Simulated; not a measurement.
`C#CO[CH2][AlH][OH]` + H₂ → `[OH][AlH2]` + `C#COC`  (hydrogenolysis of the Al–C bond)

Calculated with an electronic-structure code (gas phase, PBE0-D4/def2-TZVP geometries, no zero-point term in ΔE). CBS: MP2 limit from def2 TZ/QZ plus the TZ coupled-cluster correction, frozen cores. This one scheme is used for every species. DFT in def2-TZVPP. HSE06 is defined as in plane-wave codes. One conformer a species, not always the lowest.

Q: Is it downhill or uphill in electronic energy at CCSD(T)/CBS, and by how much? (An estimate is asked.)

A: The calculation gave: Downhill: ΔE = -1.5 kcal/mol.

Q: What do these levels give: PBE0-D4, r2SCANh-D4, ωB97M-V, r2SCAN, r2SCAN0, HSE06, CAM-B3LYP, HF/def2-SVP, SCS-MP2/def2-TZVPP, MP2/def2-QZVPP, SCS-MP2/def2-QZVPP, MP2/CBS(def2)? (Best estimate.)

A: Computed: PBE0-D4 -0.8, r2SCANh-D4 0.4, ωB97M-V -1.2, r2SCAN 0.5, r2SCAN0 -1.2, HSE06 -2.6, CAM-B3LYP -6.5, HF/def2-SVP -15.6, SCS-MP2/def2-TZVPP -3.5, MP2/def2-QZVPP -0.7, SCS-MP2/def2-QZVPP -3.2, MP2/CBS(def2) -0.4 kcal/mol.

Largest T1 diagnostic among the species: 0.014.

From r2SCAN to r2SCAN0 (25 % exact exchange), in def2-TZVPP and without D4, ΔE moves by −1.7 kcal/mol. In def2-TZVPP, CCSD(T) changes the Hartree–Fock value by +10.9 kcal/mol (the triples alone add +2.4 kcal/mol) and MP2 changes it by +12.0 kcal/mol. Leaving LDA and LC-ωPBE aside and taking each functional with its dispersion term where it has one, the values, not all of them listed here, spread over 6.5 kcal/mol, from BHLYP-D4 to revPBE-D4. LDA lies +3.0 kcal/mol from PBE without D4.

Wall-clock times of runs on species here (2 to 11 atoms): revPBE-D4/def2-TZVPP single point (4 runs), 0.1 to 2.2 s each; LC-wPBE/def2-TZVPP single point (3 runs), 0.86 to 5.5 s each; PBE0-D4/def2-TZVP relaxation (4 runs), 0.15 to 46 s each; CCSD(T)/def2-TZVPP single point (4 runs), 0.1 s to 2.8 min each. They ran on 2 to 4 threads (processor not recorded). The program was a development build.
